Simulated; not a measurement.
Ir+, configuration [Xe] 4f14 5d6 6s1 5f1 (not the ground configuration).

Calculated with a radial shooting solver on a logarithmic mesh with Libxc functionals: Dirac Kohn-Sham, PBEsol, spin-unpolarised, spherical densities, point nucleus; open shells fill j = l - 1/2 first.

Energy parts (eV):
part                       energy
total                  -485778.61
kinetic                 553739.24
electron-nucleus      -1218285.83
Hartree                 188107.11
exchange-correlation     -9339.12

Orbitals (lengths in bohr, moments of r in powers of bohr; r(max) is where P^2 peaks; r(90%) holds 90 % of the orbital's charge):
orbital  occ.  eigenvalue (eV)  r(90%)   r(max)      <r>       <r^4>
1s1/2       2        -76011.11  0.0318  0.01082  0.01744   4.811e-07
2s1/2       2        -13301.23   0.114  0.06251  0.07296  0.00007085
2p1/2       2        -12741.91   0.100  0.04621  0.06018  0.00004235
2p3/2       4        -11115.02   0.111  0.05337  0.06849  0.00006396
3s1/2       2        -3123.699   0.279   0.1759   0.1900    0.002593
3p1/2       2        -2873.320   0.271   0.1644   0.1801    0.002273
3p3/2       4        -2517.130   0.292   0.1790   0.1954    0.003082
3d3/2       4        -2099.304   0.265   0.1397   0.1705    0.002062
3d5/2       6        -2022.320   0.271   0.1437   0.1752    0.002261
4s1/2       2        -679.4942   0.608   0.3977   0.4233     0.05941
4p1/2       2        -573.9294   0.621   0.3965   0.4267     0.06403
4p3/2       4        -489.5905   0.669   0.4269   0.4606     0.08651
4d3/2       4        -316.6342   0.706   0.4211   0.4720      0.1064
4d5/2       6        -300.9809   0.723   0.4306   0.4833      0.1168
4f5/2       6         -80.9298   0.862   0.3924   0.5312      0.2556
4f7/2       8         -77.8083   0.875   0.3972   0.5389      0.2719
5s1/2       2        -114.8337    1.40   0.8910   0.9769       1.671
5p1/2       2         -81.5765    1.54   0.9461    1.061       2.438
5p3/2       4         -67.8283    1.68    1.027    1.158       3.480
5d3/2       4         -23.8116    2.38    1.260    1.559       14.00
5d5/2       2         -22.4234    2.47    1.298    1.610       16.01
5f5/2       1          -2.4829    12.1    7.724    8.326        9047
5f7/2       0          -2.4820    12.1    7.728    8.332        9063
6s1/2       1         -19.0834    3.62    2.225    2.510       74.31
6p1/2       0         -12.4061    4.41    2.610    3.015       163.8
6p3/2       0         -10.9375    4.83    2.849    3.296       234.2
6d3/2       0          -4.6061    8.72    5.134    5.863        2355
6d5/2       0          -4.5227    8.88    5.275    5.994        2540
7s1/2       0          -5.7841    8.81    5.747    6.222        2588

The highest occupied level is 5f5/2 at -2.483 eV. The configuration is held as typed, so some empty levels lie below it. Summed over all electrons, <r^2> = 123.1 bohr^2, which gives a Langevin (diamagnetic) susceptibility term of -97.5 x 10^-6 cm^3/mol. The density falls to 0.001 e/bohr^3 at r = 3.95 bohr.

The calculation behind this took 0.27 s on one thread (processor not recorded).
